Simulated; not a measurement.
Excited configurations of At2+: one electron is placed in a higher orbital outside [Hg] 6p2. The ground configuration is [Hg] 6p3. Calculated with a radial shooting solver on a logarithmic mesh with Libxc functionals: scalar-relativistic Kohn-Sham, PBE, spin-unpolarised, spherical densities, finite nucleus; Fermi nuclear charge, rms radius 5.5391 fm. Excitation = E - E(ground); binding = E(ion) - E, where the ion is the core of charge +3; n* = 3/sqrt(2 binding) in atomic units, and the quantum defect is n - n*.

[
 {"outer orbital": "5f", "excitation (eV)": "17.750", "binding (eV)": "9.882", "n*": "3.520", "quantum defect": "1.480", "<r> (bohr)": "3.742"},
 {"outer orbital": "6d", "excitation (eV)": "13.286", "binding (eV)": "14.345", "n*": "2.922", "quantum defect": "3.078", "<r> (bohr)": "3.552"},
 {"outer orbital": "6f", "excitation (eV)": "21.128", "binding (eV)": "6.503", "n*": "4.339", "quantum defect": "1.661", "<r> (bohr)": "7.530"},
 {"outer orbital": "7s", "excitation (eV)": "12.421", "binding (eV)": "15.211", "n*": "2.837", "quantum defect": "4.163", "<r> (bohr)": "4.216"},
 {"outer orbital": "7p", "excitation (eV)": "15.936", "binding (eV)": "11.695", "n*": "3.236", "quantum defect": "3.764", "<r> (bohr)": "5.172"},
 {"outer orbital": "7d", "excitation (eV)": "19.761", "binding (eV)": "7.870", "n*": "3.945", "quantum defect": "3.055", "<r> (bohr)": "7.145"},
 {"outer orbital": "7f", "excitation (eV)": "23.187", "binding (eV)": "4.444", "n*": "5.249", "quantum defect": "1.751", "<r> (bohr)": "12.12"}
]

The Delta-SCF ionisation energy is 27.631 eV (NIST Atomic Spectra Database: 26.58 eV, semi-empirical). Self-interaction in the functional shifts the binding energies and quantum defects, so they are the method's values and not measured ones. Spin polarisation and multiplet splitting are left out, so open shells lie too high by an amount that depends on their filling. Spin-orbit splitting is averaged out at the scalar-relativistic level.

Beside tabulated values, note that spin-unpolarised runs miss the spin-polarisation part of the exchange energy of open shells, and scalar-relativistic runs lack spin-orbit coupling.

Timing: 9 timed runs behind this needed 0.15 to 0.19 s of wall time each (median 0.17 s), on one thread (processor not recorded).
